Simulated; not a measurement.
A set of 12 reactions (carbene extrusion), with CCSD(T)/CBS values in kJ/mol:

```tsv
reaction	ΔE
`CBOC` → `[CH2]` (triplet) + `CBO`	384.3
`C[CH2][Al]([SiH3])[Cl]` → `[CH3][Al]([SiH3])[Cl]` + `[CH2]` (triplet)	419.2
`C=C(C)OC` → `[CH2]` (triplet) + `C=C(C)O`	394.8
`CC[O][InH][CH3]` → `[CH2]` (triplet) + `C[O][InH][CH3]`	451.6
`C/C(F)=C\O` → `[CH2]` (triplet) + `O/C=C\F`	440.7
`COBCN` → `[CH2]` (triplet) + `NCBO`	367.2
`C=NCC` → `C=NC` + `[CH2]` (triplet)	442.6
`CC=S` → `C=S` + `[CH2]` (triplet)	460.4
`BN[SiH2]OC` → `[CH2]` (triplet) + `BN[SiH2]O`	375.0
`CCC(C)C(C)C` → `CCC(C)CC` + `[CH2]` (triplet)	439.0
`CN[SiH2]OC` → `[CH2]` (triplet) + `CN[SiH2]O`	380.2
`CN(C)N` → `[CH2]` (triplet) + `CNN`	425.2
```

Gas-phase electronic energies from the program, PBE0-D4/def2-TZVP geometries. CCSD(T)/CBS is the MP2 limit (def2-TZVPP, def2-QZVPP) plus CCSD(T) − MP2 in def2-TZVPP, frozen cores. This one scheme is used for every species. Double bonds are as drawn, so ΔE can hold a change between cis and trans. Functionals use def2-TZVPP. B3LYP here is the variant with VWN-RPA as its local correlation; programs differ in this. Triplets are unrestricted, without spin–orbit coupling. Elements past krypton have def2 core potentials. For In outer-core shells are correlated without core-valence functions, which leaves a few kJ/mol of doubt a bond. Each species was taken in one conformer, which may not be the lowest.

(1) Give the mean, mean absolute and largest difference (level minus CCSD(T)/CBS, kJ/mol) for: PBE-D4, r2SCAN-D4, B3LYP-D4, ωB97X-V, ωB97M-V, PBE0, B3LYP, MP2/def2-TZVPP, SCS-MP2/def2-TZVPP, CCSD/def2-TZVPP, CCSD(T)/def2-TZVPP, HF/def2-QZVPP, MP2/CBS(def2), CCSD/CBS(def2). (Estimate.)

The largest T1 diagnostic in the set is 0.016, for `C=S` (customary mark 0.02).

CCSD(T)/CBS is a level of theory with its own doubt, and the functionals carry their triple-zeta basis error, so these figures describe this set and don't rank the functionals.

## Answers

(1) Computed: 
| level | mean | mean absolute | largest |
| --- | --- | --- | --- |
| PBE-D4 | 7.2 | 7.2 | 12.8 |
| r2SCAN-D4 | -21.3 | 21.3 | -25.4 |
| B3LYP-D4 | -4.9 | 5.0 | -11.4 |
| ωB97X-V | 12.6 | 12.6 | 16.6 |
| ωB97M-V | 3.2 | 3.2 | 5.5 |
| PBE0 | -7.3 | 7.3 | -13.7 |
| B3LYP | -14.9 | 14.9 | -26.1 |
| MP2/def2-TZVPP | 0.9 | 2.3 | 3.6 |
| SCS-MP2/def2-TZVPP | 3.0 | 3.0 | 4.7 |
| CCSD/def2-TZVPP | -21.5 | 21.5 | -24.1 |
| CCSD(T)/def2-TZVPP | -10.3 | 10.3 | -12.6 |
| HF/def2-QZVPP | -143.2 | 143.2 | -157.3 |
| MP2/CBS(def2) | 11.2 | 11.2 | 15.9 |
| CCSD/CBS(def2) | -11.2 | 11.2 | -12.7 |

Wall-clock times of runs on species here (3 to 23 atoms): PBE-D4/def2-TZVPP single point (25 runs), 0.5 to 4.9 s each on 2 to 4 threads, plus one NVIDIA H100 GPU for 4 of the runs; wB97X-V/def2-TZVPP single point (25 runs), 0.96 to 10 s each on 2 to 4 threads, plus one NVIDIA H100 GPU for 4 of the runs; MP2/def2-QZVPP single point (21 runs), 3.7 to 43 s each on 2 to 4 threads, plus one NVIDIA H100 GPU for 4 of the runs; PBE0-D4/def2-TZVP vibrational analysis (16 runs), 1.9 s to 2.7 min each on 2 to 4 threads, plus one NVIDIA H100 GPU for one of the runs. They ran on various AMD EPYC and Arm Neoverse processors (where recorded). Some hosts and some GPUs were shared, and the program was a development build.
